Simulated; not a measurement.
`C[O][GeH][F]` radical. Charge 0, multiplicity 2.

```xyz
8

C    -0.1933   -0.0870   -1.2016
O     0.2093    0.7017   -0.1039
Ge    0.6815   -0.0629    1.4220
F     0.7254    1.2923    2.5071
H    -0.7709    0.5515   -1.8734
H    -0.8295   -0.9307   -0.9043
H     0.6684   -0.4762   -1.7540
H    -0.4910   -0.9887    1.9081
```

(1) What are the harmonic wavenumbers in cm⁻¹ at PBE0-D4/def2-TZVP (finite differences of forces, unscaled)? (Best estimate.)

(2) Is this a minimum?

(3) Give the ideal-gas thermochemistry at 298.15 K and 1 bar (rigid rotor, harmonic oscillator; point group C1, symmetry number 1).

Answers

(1) The calculation gave: 69, 95, 153, 271, 618, 624, 650, 700, 1112, 1175, 1197, 1474, 1488, 1498, 1939, 3006, 3073, 3113.

(2) Yes, all 18 modes are real.

(3) Zero-point energy 133.1 kJ/mol; H(298) − E = 151.6 kJ/mol; entropy 338.7 J/(mol·K), of which translation 168.9, rotation 106.8, vibration 57.1, electronic 5.8; G(298) − E = 50.6 kJ/mol. Modes under 100 cm⁻¹ are hindered rotations or soft bends, so the harmonic entropy is rough.

Wall times of runs on this molecule (8 atoms): PBE0-D4/def2-TZVP relaxation, 31 s; PBE0-D4/def2-TZVP vibrational analysis, 84 s. They ran on 4 threads of Arm Neoverse V2. The hosts were shared, so the times are rough. The program was a development build.
